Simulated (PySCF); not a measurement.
C$_{4}$H$_{12}$Sn (SMILES [CH3][Sn]([CH3])([CH3])[CH3]), singlet, at a GFN2-xTB geometry (such geometries of metal compounds can be far from the true shape) (all electrons, no relativity). Base run: B3LYP/STO-3G run with PySCF.

Here is a job for PySCF.
```python
from pyscf import gto, scf, dft

mol = gto.M(
    atom='''
C    -0.327347   -1.518834   -1.549445
Sn   -0.000000   -0.000000    0.000000
C    -0.053430    1.996137   -0.909602
C    -1.575570   -0.153808    1.519446
C     1.956347   -0.323495    0.939602
H    -1.290480   -1.374051   -2.024837
H    -0.304138   -2.512462   -1.117299
H     0.442887   -1.457328   -2.309408
H     0.106731    2.759911   -0.157550
H    -1.014042    2.173271   -1.379105
H     0.719324    2.089994   -1.663676
H    -2.550192    0.003538    1.072300
H    -1.563850   -1.134872    1.979838
H    -1.429419    0.590178    2.293855
H     2.000575   -1.306120    1.394658
H     2.747599   -0.250987    0.202548
H     2.135005    0.418930    1.708675
''',
    basis='sto-3g',
    charge=0,
    spin=0,
    verbose=4,
)

mf = dft.RKS(mol)
mf.xc = 'b3lyp'
mf.kernel()
```

Variants of this job, named by their change:

```json
[
 {"change": "base", "ΔE vs base (eV)": "0.00", "<S^2>": "0.000", "SCF cycles": "7", "dipole (D)": "0.00"},
 {"change": "charge = 0; multiplicity = 5", "ΔE vs base (eV)": "18.58", "<S^2>": "6.005", "SCF cycles": "18", "dipole (D)": "1.26"},
 {"change": "charge = 1; multiplicity = 4; reference = restricted open-shell", "ΔE vs base (eV)": "(withheld)", "<S^2>": "3.750", "SCF cycles": "27", "dipole (D)": "-"},
 {"change": "charge = 2; multiplicity = 1", "ΔE vs base (eV)": "22.55", "<S^2>": "0.000", "SCF cycles": "14", "dipole (D)": "-"},
 {"change": "charge = -1; multiplicity = 2", "ΔE vs base (eV)": "8.18", "<S^2>": "0.753", "SCF cycles": "8", "dipole (D)": "-"},
 {"change": "charge = 1; multiplicity = 2", "ΔE vs base (eV)": "8.01", "<S^2>": "0.754", "SCF cycles": "13", "dipole (D)": "-"},
 {"change": "charge = 1; multiplicity = 4", "ΔE vs base (eV)": "16.65", "<S^2>": "3.764", "SCF cycles": "25", "dipole (D)": "-"},
 {"change": "reference = unrestricted", "ΔE vs base (eV)": "0.00", "<S^2>": "0.000", "SCF cycles": "8", "dipole (D)": "0.00"},
 {"change": "charge = 0; multiplicity = 3", "ΔE vs base (eV)": "9.45", "<S^2>": "2.011", "SCF cycles": "24", "dipole (D)": "0.00"}
]
```

Problem. What belongs in the gap?

Solution. 
- charge = 1; multiplicity = 4; reference = restricted open-shell, ΔE vs base (eV): 16.73

Open shells are given as the SCF converged; they aren't shown to be the lowest states, and a large step between rows can be another state.

All states are at the same geometry, so the differences are vertical. Another spin state of an ion may lie lower. Anions depend strongly on diffuse functions, and one that lies above the neutral species isn't bound at this level. A row whose <S^2> is well above S(S+1) is a mixture of spin states.
